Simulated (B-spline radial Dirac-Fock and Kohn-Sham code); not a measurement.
Method: multi-electron Dirac-Fock with separately optimised hole states, Breit and Lamb-shift corrections added in first order. Computed with a radial atomic solver. Free neutral atoms.

Question: Order these X-ray lines by photon energy, lowest first.
A. Cf Lβ3
B. Re Lβ6
C. Np Lβ1
D. Pu Lγ3
E. Ru Kβ3
F. Ir Lβ3

Answer: B (9904.2 eV), F (10869.5 eV), C (17748.4 eV), A (20893.5 eV), E (21630.9 eV), D (21982.8 eV).
